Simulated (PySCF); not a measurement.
A species of formula C5H8N2S has this rotational fingerprint, computed with PBE0/def2-SVPD in PySCF (dipole) on a GFN2-xTB geometry, gas phase:

| Property | Result |
| --- | --- |
| Rotational constants | A = 3909, B = 1108, C = 1013 MHz |
| Dipole components | \|μa\| = 1.95 D, \|μb\| = 0.92 D, \|μc\| = 0.16 D |
| Inertial defect | -86.39 u·Å² |
| κ | -0.93 |

Question: Which structure is it? (One computed conformer of each.)
A. `[CH3:1][CH2:2][CH2:3][c:4]1[n:5][cH:6][n:7][s:8]1` with C1–C2–C3–C4 65°, C2–C3–C4–N5 -134°
B. `[CH3:1][CH2:2][CH2:3][c:4]1[cH:5][n:6][s:7][n:8]1` with C1–C2–C3–C4 -66°, C2–C3–C4–C5 -75°
C. `[CH3:1][CH:2]([CH3:3])[c:4]1[n:5][n:6][cH:7][s:8]1` with C1–C2–C4–N5 -61°
D. `[CH3:1][CH:2]([CH3:3])[c:4]1[n:5][cH:6][n:7][s:8]1` with C1–C2–C4–N5 -56°
E. `[CH3:1][CH2:2][c:3]1[n:4][s:5][n:6][c:7]1[CH3:8]` with C1–C2–C3–N4 90°

Answer: B. It is CCCc1cnsn1, a near-prolate asymmetric top, point group C1. The candidates at the same level (rigid rotor, commonest isotopes):

| SMILES | A (MHz) | B (MHz) | C (MHz) | μa (D) | μb (D) | μc (D) | Δ (u·Å²) | point group | rotor |
| --- | --- | --- | --- | --- | --- | --- | --- | --- | --- |
| CC(C)c1ncns1 | 3452 | 1260 | 1147 | 2.16 | 0.77 | 0.07 | -106.84 | near Cs | near-prolate asymmetric top |
| CCCc1cnsn1 | 3909 | 1108 | 1013 | 1.95 | 0.92 | 0.16 | -86.39 | C1 | near-prolate asymmetric top |
| CCc1nsnc1C | 2761 | 1496 | 1057 | 2.30 | 1.00 | 0.22 | -42.86 | C1 | asymmetric top |
| CCCc1ncns1 | 3475 | 1254 | 1124 | 2.33 | 0.07 | 0.69 | -98.95 | C1 | asymmetric top |
| CC(C)c1nncs1 | 3330 | 1272 | 1146 | 0.64 | 2.97 | 0.00 | -107.95 | Cs | asymmetric top |

`CC(C)c1ncns1` has B 14 % too high; `CCc1nsnc1C` has B 35 % too high; `CCCc1ncns1` has B 13 % too high; `CC(C)c1nncs1` has A 15 % too low. No structure here is proved a minimum.

Timing: 5 timed runs behind this (TDDFT PBE0/def2-SVPD; inputs of 16 atoms) took 41 to 76 s of wall time each (median 49 s), on one thread of Arm Neoverse V1 or Intel Xeon Platinum 8259CL (where recorded). Some hosts were shared, so the times are rough.
